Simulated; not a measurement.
Start from `IC1=C[SiH2]1` and change one atom or group to get `[ZnH][C]1=C[SiH2]1`.

PBE0-D4/def2-TZVP geometries, multiplicity 1.

Elements past krypton have def2 core potentials. Scalar relativity is left out up to krypton.

| property | `IC1=C[SiH2]1` |
| --- | --- |
| HOMO–LUMO gap (ωB97M-V/def2-TZVPP) / eV | 9.99 |
| LUMO energy (PBE/def2-TZVPP) / eV | -2.02 |
| HOMO energy (ωB97M-V/def2-TZVPP) / eV | -9.31 |
| HOMO energy (PBE/def2-TZVPP) / eV | -6.14 |
| HOMO–LUMO gap (PBE/def2-TZVPP) / eV | 4.12 |
| size of the dipole moment (B3LYP/def2-TZVPP) / D | 1.25 |

(1) What does the change do to each property? (An estimate is asked.)

## Answers

(1) The calculation gave: 
| property | `[ZnH][C]1=C[SiH2]1` | shift |
| --- | --- | --- |
| HOMO–LUMO gap (ωB97M-V/def2-TZVPP) / eV | 9.00 | -0.99 |
| LUMO energy (PBE/def2-TZVPP) / eV | -2.10 | -0.08 |
| HOMO energy (ωB97M-V/def2-TZVPP) / eV | -8.55 | 0.76 |
| HOMO energy (PBE/def2-TZVPP) / eV | -5.53 | 0.61 |
| HOMO–LUMO gap (PBE/def2-TZVPP) / eV | 3.43 | -0.69 |
| size of the dipole moment (B3LYP/def2-TZVPP) / D | 0.41 | -0.84 |

Dipoles are sizes alone; their direction can turn.

B3LYP here is the variant with VWN-RPA as its local correlation; programs differ in this.

Spin–orbit coupling is left out; it splits and shifts lone-pair levels of the heavy atoms by tenths of an eV.

Positive LUMOs are unbound, so they and the gaps depend on the basis.

Wall times of runs on species here (7 to 8 atoms): PBE0-D4/def2-TZVPP single point (2 runs), 2.9 to 3.3 s each on 2 to 4 threads; B97M-V/def2-TZVPP single point, 11 s on 2 threads; PBE0-D4/def2-TZVP relaxation (2 runs), 26 to 37 s each on 2 to 4 threads; PBE0-D4/def2-TZVP vibrational analysis, 2.3 min on 2 threads. The processor was Arm Neoverse V1. The hosts were shared, and the program was a development build.
